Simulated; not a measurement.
Species: Tl. Configuration: [Xe] 4f14 5d9.5 6s2 6p1.5 (fractional occupations, a model configuration). Calculated with a radial shooting solver on a logarithmic mesh with Libxc functionals: scalar-relativistic Kohn-Sham, r2SCAN, spin-polarised, spherical densities, finite nucleus; open shells are filled with parallel spins first (spin-orbit coupling, left out, can overturn this in heavy ions); meta-GGA in the generalised Kohn-Sham scheme; Fermi nuclear charge, rms radius 5.4759 fm.

Radial electron density D(r) = 4 pi r^2 rho(r):

r (bohr),D(r) (e/bohr),spin D(r)
0.0009955,11.60,-0.0000737
0.00136,18.10,-0.000113
0.001858,27.61,-0.000167
0.002538,40.85,-0.000234
0.003468,58.02,-0.000300
0.004738,77.98,-0.000321
0.006472,97.35,-0.000196
0.008842,110.5,0.000267
0.01208,112.2,0.00137
0.0165,104.3,0.00343
0.02255,100.6,0.00648
0.0308,117.5,0.00996
0.04242,146.9,0.0137
0.05795,148.8,0.0213
0.07917,123.4,0.0406
0.1082,127.5,0.0584
0.1478,142.2,0.0296
0.2019,100.5,-0.00112
0.2758,81.39,0.0892
0.3767,94.56,0.109
0.5147,59.34,-0.00385
0.7031,29.31,0.191
0.9606,21.99,0.450
1.312,12.87,0.386
1.807,5.502,0.401
2.469,2.369,0.548
3.373,0.9593,0.487
4.608,0.3048,0.238
6.295,0.06277,0.0588
8.6,0.006675,0.00660
11.75,0.0002790,0.000279

D(r) has 4 maxima, at r = 0.0108, 0.0502, 0.140, 0.362 bohr, and minima at 0.0210, 0.0900, 0.255 bohr, inside which lie 1.88, 11.00, 29.95 electrons.

The run behind this took 0.4 s on one thread (processor not recorded).
